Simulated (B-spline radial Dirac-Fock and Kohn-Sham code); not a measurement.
Conversion-electron coefficients: Am, 1590 keV

Z = 95 (americium), transition energy 1590 keV. Model: a Dirac-Hartree-Slater potential of the neutral atom with a Latter tail (no hole, which puts coefficients of high multipoles low close above an edge), finite nucleus with surface currents. Program: a B-spline atomic structure program. Subshells that would emit electrons below 1 keV are left out, and so is internal pair formation.

Input file task.json (cfg lists n, l and occupation; rrms is the nuclear radius in fm):

```json
{"items": [{
  "Z": 95,
  "q": 0,
  "cfg": [[1, 0, 2], [2, 0, 2], [2, 1, 6], [3, 0, 2], [3, 1, 6], [3, 2, 10], [4, 0, 2], [4, 1, 6], [4, 2, 10], [4, 3, 14], [5, 0, 2], [5, 1, 6], [5, 2, 10], [5, 3, 7], [6, 0, 2], [6, 1, 6], [7, 0, 2]],
  "A": 243,
  "rrms": 5.9048,
  "do": "conversion",
  "gamma": [1590.0],
  "edges": {"K": 124982.0, "L1": 23808.0, "L2": 22952.0, "L3": 18510.0, "M1": 6133.0, "M2": 5739.0, "M3": 4698.0, "M4": 4096.0, "M5": 3890.0, "N1": 1620.0, "N2": 1438.0, "N3": 1165.0, "N4": 880.0, "N5": 829.0, "N6": 461.0, "N7": 446.0, "O1": 365.0, "O2": 298.0, "O3": 219.0, "O4": 116.0, "O5": 106.0}
}]}
```

Run with: `python xray2_run.py task.json out`

```
subshell  electron energy (keV)        E1        E3        E5        M1        M5
       K                1465.02   0.00158   0.00887    0.0252    0.0115    0.0908
      L1                1566.19  0.000237   0.00165   0.00590   0.00199    0.0219
      L2                1567.05  2.30e-05  0.000724   0.00462  0.000251   0.00620
      L3                1571.49  9.32e-06  5.70e-05  0.000335  9.22e-06   0.00200
      M1                1583.87  5.55e-05  0.000402   0.00150  0.000477   0.00558
      M2                1584.26  6.13e-06  0.000199   0.00129  6.79e-05   0.00174
      M3                1585.30  2.62e-06  1.65e-05  9.99e-05  2.60e-06  0.000617
      M4                1585.90  1.50e-08  1.86e-07  4.65e-06  1.66e-08  1.37e-05
      M5                1586.11  3.34e-08  1.02e-07  6.32e-07  3.07e-08  2.20e-06
      N1                1588.38  1.53e-05  0.000112  0.000422  0.000132   0.00157
      N2                1588.56  1.70e-06  5.53e-05  0.000362  1.88e-05  0.000488
      N3                1588.84  7.26e-07  4.60e-06  2.81e-05  7.22e-07  0.000175
      N4                1589.12  4.79e-09  5.96e-08  1.50e-06  5.29e-09  4.42e-06
      N5                1589.17  1.06e-08  3.25e-08  2.03e-07  9.72e-09  7.11e-07
      N6                1589.54  6.21e-12  3.31e-11  3.34e-10  5.44e-12  1.82e-09
      N7                1589.55  2.53e-11  5.76e-11  2.04e-10  2.40e-11  2.11e-10
   total                          0.00194    0.0121    0.0400    0.0145     0.132
```

**Question.** For a pure M5 transition, what fraction of decays emits a photon?

**Answer.** 1/(1 + α) = 0.883 with the total α = 0.132; the total includes the outer subshells that are not listed, and pair formation is not counted.

Values without a named source are computed, but for edge energies of neutral atoms, which are taken from tables.
